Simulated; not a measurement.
Method: the program with frozen-core CCSD(T)/cc-pVTZ // PBE0-D3(BJ)/def2-TZVP.

Input:
```yaml
crystal:
  periodic: [false, false, false]
  atoms:
    - { symbol: C, position_ang: [-0.531764, 1.878832, -0.102497] }
    - { symbol: Si, position_ang: [-0.07146, 0.245883, -0.014695] }
    - { symbol: C, position_ang: [1.695639, -0.29616, 0.209708] }
    - { symbol: C, position_ang: [-1.290674, -1.156254, -0.134561] }
    - { symbol: H, position_ang: [0.186369, 2.687838, -0.031505] }
    - { symbol: H, position_ang: [-1.564001, 2.183199, -0.233384] }
    - { symbol: H, position_ang: [2.023616, -0.920469, -0.625636] }
    - { symbol: H, position_ang: [2.353117, 0.572275, 0.271391] }
    - { symbol: H, position_ang: [1.812491, -0.884869, 1.123433] }
    - { symbol: H, position_ang: [-2.302069, -0.768501, -0.264892] }
    - { symbol: H, position_ang: [-1.057521, -1.807623, -0.981013] }
    - { symbol: H, position_ang: [-1.269524, -1.772742, 0.767999] }
basis:
  gaussian: { orbitals: cc-pVTZ }
correlation:
  method: ccsd_t
```

Output:

```
Functional definition: HF
1310 factors; integrals over basis functions are off by at most 1.3e-3 eV
mean field evaluation 1: about -11076.3565 eV, gradient 4.0e1 eV
mean field evaluation 2: about -11076.5243 eV, gradient 4.0e1 eV
mean field evaluation 4: about -11080.7268 eV, gradient 3.8e0 eV
mean field evaluation 8: about -11080.8081 eV, gradient 3.9e-1 eV
mean field evaluation 16: about -11080.8100 eV, gradient 2.7e-6 eV
mean field -11080.80999665 eV, -407.2122565340 hartree, gradient 2.7e-6 eV, S^2 0.000000; 0 other end points of the search recorded, 0 dependent functions left out
8 core orbitals not correlated
reference -11080.80999665 eV, -407.2122565340 hartree; 12, 12 occupied and 216, 216 virtual orbitals, 1310 factors
second order -17.60874062 eV of doubles, -0.00000000 eV of singles
cycle   1  -18.37438152 eV  change   -7.7e-1 eV  update   8.9e-2
cycle   2  -18.82571129 eV  change   -4.5e-1 eV  update   2.8e-2
cycle   3  -18.90719188 eV  change   -8.1e-2 eV  update   1.3e-2
cycle   4  -18.90265991 eV  change    4.5e-3 eV  update   3.7e-3
cycle   5  -18.90268229 eV  change   -2.2e-5 eV  update   1.7e-3
cycle   6  -18.90260752 eV  change    7.5e-5 eV  update   5.3e-4
cycle   7  -18.90261975 eV  change   -1.2e-5 eV  update   2.1e-4
cycle   8  -18.90268200 eV  change   -6.2e-5 eV  update   6.6e-5
cycle   9  -18.90267037 eV  change    1.2e-5 eV  update   2.0e-5
perturbative correction -0.80376509 eV, -0.0295378221 hartree
Total energy: -11100.51643210 eV, -407.9364546794 hartree
```

Cost: about 4 core-minutes (a rough figure).
